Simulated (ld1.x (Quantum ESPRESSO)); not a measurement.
## Pseudopotential generation for Ni (Z = 28): ultrasoft, PBEsol, scalar-relativistic.

Ni, ultrasoft, made with ld1.x (Quantum ESPRESSO) 7.5 (PBEsol, scalar-relativistic). Core [Ne], reference 3s2 3p6 3d8 4s1 4p0 (charge +1). Waves: 3s (bound): rcut 1.15, rcutus 1.45 bohr; 4s (bound): rcut 1.15, rcutus 1.45 bohr; 3p (bound): rcut 1.05, rcutus 1.15 bohr; 4p (bound, empty): rcut 1.05, rcutus 1.15 bohr; 3d (bound): rcut 0.90, rcutus 1.15 bohr; 3d channel at 0.8 Ry: rcut 0.90, rcutus 1.15 bohr. Local part: all-electron potential smoothed inside 0.95 bohr (lloc = -1). Core correction: Bessel-smoothed model core, default radius (core density twice the valence density). Augmentation charge: built from norm-conserving waves at rcut, not smoothed further.

All-electron outer shells of the reference configuration (PBEsol, scalar-relativistic, ld1.x):

| shell | level (eV) | outermost node (bohr) | outermost maximum (bohr) |
| --- | --- | --- | --- |
| 2p | -853.15 | – | 0.16 |
| 3s | -119.89 | 0.30 | 0.64 |
| 3p | -80.38 | 0.27 | 0.65 |
| 3d | -17.95 | – | 0.63 |
| 4s | -13.18 | 0.92 | 2.13 |
| 4p | -7.53 | 1.00 | 2.67 |

(1) Is the overlap operator S = 1 + Σ q|β⟩⟨β| positive definite (Bessel basis up to 400 Ry)?

(2) Tests: 3s2 3p6 3d8 4s2 4p0; 3s2 3p6 3d8 4s0 4p0; 3s2 3p6 3d7 4s0 4p0; 3s2 3p6 3d8 4s1.5 4p0; 3s2 3p6 3d8.5 4s1.5 4p0; 3s2 3p6 3d9 4s0 4p0; 3s2 3p6 3d6 4s0 4p0. Which has the largest error in its energy relative to the reference configuration, and how large is it?

Answers

(1) No: its lowest eigenvalue is -0.268, in the p channel, so the generalised eigenproblem breaks down once the basis is large enough.

(2) 3s2 3p6 3d6 4s0 4p0, with +2673 meV (all-electron minus pseudo) on +112.22 eV.

A Bessel basis up to 400 Ry misses an occupied level by 0.08 Ry, so cutoffs and ghosts were not judged. Its overlap operator is not positive definite in a basis up to 400 Ry (lowest eigenvalue s -0.10, p -0.27), so the file is unfit for use: the generalised eigenproblem breaks down once the basis is large enough, and its test numbers describe a broken file. The potential misses its own reference levels by up to 2.0 eV, so it is not fit for use.

Time and hardware: the run behind this took 3.1 s of wall time on one thread (processor not recorded).
